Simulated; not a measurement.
Ni13+, 15 electrons, occupied as [He] 2s1 2p6 3s2 3p4 (not the ground configuration). All-electron calculation, scalar-relativistic Kohn-Sham, BLYP, spin-polarised, spherical densities, finite nucleus; open shells are filled with parallel spins first; Fermi nuclear charge, rms radius 3.7757 fm. Program: a radial shooting solver on a logarithmic mesh with Libxc functionals.

Radial electron density D(r) = 4 pi r^2 rho(r):

```
   r/bohr * D(r) (the largest magnitude, 34.5, reaches the edge; | marks zero)
 0.003129 |  *
 0.003914 |   *
 0.004897 |     *
 0.006127 |       *
 0.007665 |           *
 0.009589 |                *
    0.012 |                      *
  0.01501 |                             *
  0.01878 |                                    *
  0.02349 |                                            *
  0.02939 |                                                 *
  0.03677 |                                                    *
    0.046 |                                                   *
  0.05755 |                                               *
  0.07142 |                                           *
  0.08936 |                                           *
   0.1118 |                                               *
   0.1399 |                                                     *
    0.175 |                                                      *
   0.2189 |                                             *
   0.2739 |                             *
   0.3426 |                  *
   0.4286 |                *
   0.5363 |                   *
   0.6709 |                *
   0.8394 |        *
     1.05 |  *
    1.314 *
    1.644 *
    2.056 *
```

D(r) has 3 maxima, at r = 0.0386, 0.160, 0.554 bohr, and minima at 0.0818, 0.393 bohr, inside which lie 2.09, 9.32 electrons.

The run behind this took 0.3 s of wall time on one thread (processor not recorded).
